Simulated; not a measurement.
Ra, 88 electrons, occupied as [Rn] 7s2. All-electron calculation, Dirac Kohn-Sham, PBEsol, spin-unpolarised, spherical densities, point nucleus. Program: a radial shooting solver on a logarithmic mesh with Libxc functionals.

Unscreened Slater integrals over Kohn-Sham orbitals (cm^-1). Large and small components are both included.

| integral | value |
|---|---|
| F0(7s1/2,7s1/2) | 41965 |
| F0(7s1/2,6p3/2) | 51617 |
| G1(7s1/2,6p3/2) | 5768.5 |
| F0(7s1/2,6p1/2) | 52335 |
| G1(7s1/2,6p1/2) | 3475.0 |
| F0(7s1/2,6s1/2) | 52973 |
| G0(7s1/2,6s1/2) | 1950.0 |
| F0(6p3/2,6p3/2) | 90876 |
| F2(6p3/2,6p3/2) | 49386 |
| F0(6p3/2,6p1/2) | 96293 |
| G2(6p3/2,6p1/2) | 50011 |
| F0(6p3/2,6s1/2) | 101130 |
| G1(6p3/2,6s1/2) | 59637 |
| F0(6p1/2,6p1/2) | 103210 |
| F0(6p1/2,6s1/2) | 109600 |
| G1(6p1/2,6s1/2) | 74426 |
| F0(6s1/2,6s1/2) | 117710 |

The run behind this took 0.21 s on one thread (processor not recorded).
